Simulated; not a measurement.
Pa III, configuration [Rn] 5f2 7p1 (not the ground configuration).

Method: Dirac Kohn-Sham, PBEsol, spin-unpolarised, spherical densities, finite nucleus; open shells are shared between the two j in proportion to 2j + 1; Fermi nuclear charge, rms radius 5.6995 fm; computed with a radial shooting solver on a logarithmic mesh with Libxc functionals.

Energy parts (Ry):
part                        energy
total                  -54557.6310
kinetic                 66334.0823
electron-nucleus      -140271.2420
Hartree                 20302.7839
exchange-correlation     -923.2552

Orbitals (lengths in bohr, moments of r in powers of bohr):
| orbital | occ. | eigenvalue (Ry) | <r^4> | <r^2> |
|---|---|---|---|---|
| 1s1/2 | 2 | -8276.568 | 2.082e-07 | 0.0002704 |
| 2s1/2 | 2 | -1540.416 | 0.00002840 | 0.003990 |
| 2p1/2 | 2 | -1486.451 | 0.00001627 | 0.002752 |
| 2p3/2 | 4 | -1220.159 | 0.00003018 | 0.003918 |
| 3s1/2 | 2 | -388.1820 | 0.001011 | 0.02580 |
| 3p1/2 | 2 | -363.3105 | 0.0008578 | 0.02318 |
| 3p3/2 | 4 | -302.1444 | 0.001346 | 0.02932 |
| 3d3/2 | 4 | -262.0067 | 0.0008549 | 0.02203 |
| 3d5/2 | 6 | -249.5165 | 0.0009734 | 0.02367 |
| 4s1/2 | 2 | -98.96180 | 0.02068 | 0.1201 |
| 4p1/2 | 2 | -87.73391 | 0.02109 | 0.1198 |
| 4p3/2 | 4 | -71.87198 | 0.03187 | 0.1477 |
| 4d3/2 | 4 | -53.78163 | 0.03374 | 0.1477 |
| 4d5/2 | 6 | -50.85423 | 0.03785 | 0.1567 |
| 4f5/2 | 6 | -27.09457 | 0.04150 | 0.1518 |
| 4f7/2 | 8 | -26.33992 | 0.04390 | 0.1563 |
| 5s1/2 | 2 | -22.66760 | 0.3821 | 0.5216 |
| 5p1/2 | 2 | -18.33875 | 0.4627 | 0.5687 |
| 5p3/2 | 4 | -14.63968 | 0.7069 | 0.7024 |
| 5d3/2 | 4 | -8.27995 | 1.239 | 0.9035 |
| 5d5/2 | 6 | -7.73470 | 1.408 | 0.9624 |
| 5f5/2 | 0.857143 | -1.32663 | 15.61 | 2.724 |
| 5f7/2 | 1.14286 | -1.27202 | 17.49 | 2.873 |
| 6s1/2 | 2 | -4.48504 | 9.163 | 2.535 |
| 6p1/2 | 2 | -3.23741 | 14.60 | 3.159 |
| 6p3/2 | 4 | -2.61907 | 23.78 | 4.026 |
| 7p1/2 | 0.333333 | -0.89898 | 512.9 | 19.09 |
| 7p3/2 | 0.666667 | -0.80425 | 735.9 | 23.01 |

The highest occupied level is 7p3/2 at -10.942 eV. The density falls to 0.001 e/bohr^3 at r = 4.80 bohr. Summed over all electrons, <r^2> = 74.43 bohr^2, which gives a Langevin (diamagnetic) susceptibility term of -58.9 x 10^-6 cm^3/mol.

Run time: the calculation behind this took 0.22 s on one thread (processor not recorded).
